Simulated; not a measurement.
Problem. Isoelectronic series with 11 electrons, all held in the configuration [Ne] 3s1, which need not be the ground one along the series. All-electron calculation, non-relativistic Kohn-Sham, LDA (Slater exchange, Perdew-Wang correlation), spin-polarised, spherical densities, point nucleus; open shells are filled with parallel spins first (spin-orbit coupling, left out, can overturn this in heavy ions). Program: a radial shooting solver on a logarithmic mesh with Libxc functionals. Total energies (hartree) and mean radii <r> (bohr) (* marks an orbital that is empty in some or all of the ions):

ion,E (hartree),3p up*,3s down*,3s up,2p down
S5+,-389.80625,1.486,1.417,1.412,0.4383
Sc10+,-721.14957,0.9133,0.9120,0.9110,0.3035
Fe15+,-1155.31940,0.6644,0.6773,0.6771,0.2324
Ga20+,-1692.28479,0.5233,0.5398,0.5399,0.1884
Kr25+,-2332.03544,0.4320,0.4491,0.4492,0.1585
Nb30+,-3074.56714,0.3680,0.3847,0.3848,0.1368
Pd35+,-3919.87797,0.3205,0.3365,0.3366,0.1203
Sb40+,-4867.96696,0.2840,0.2991,0.2992,0.1074
Ba45+,-5918.8336,0.2549,0.2691,0.2692,0.09693
Pm50+,-7072.4777,0.2313,0.2447,0.2448,0.08836
Dy55+,-8328.8991,0.2117,0.2243,0.2244,0.08118
Os65+,-11150.0736,0.1810,0.1923,0.1924,0.06984
Tl70+,-12714.8266,0.1687,0.1795,0.1796,0.06528
Rn75+,-14382.3569,0.1581,0.1683,0.1684,0.06127
Pa80+,-16152.6644,0.1486,0.1584,0.1585,0.05774
Cm85+,-18025.7492,0.1403,0.1496,0.1497,0.05458
Md90+,-20001.6113,0.1328,0.1418,0.1418,0.05176
Sg95+,-22080.2507,0.1261,0.1347,0.1347,0.04921
Rg100+,-24261.6675,0.1201,0.1283,0.1283,0.04690

Estimate the row of Lu60+.

Solution. E (hartree) -9688.0977; 3p up* 0.1951; 3s down* 0.2071; 3s up 0.2071; 2p down 0.07508.

Cost: 20 timed runs behind this took 0.1 to 0.12 s of wall time each (median 0.11 s), on one thread (processor not recorded).
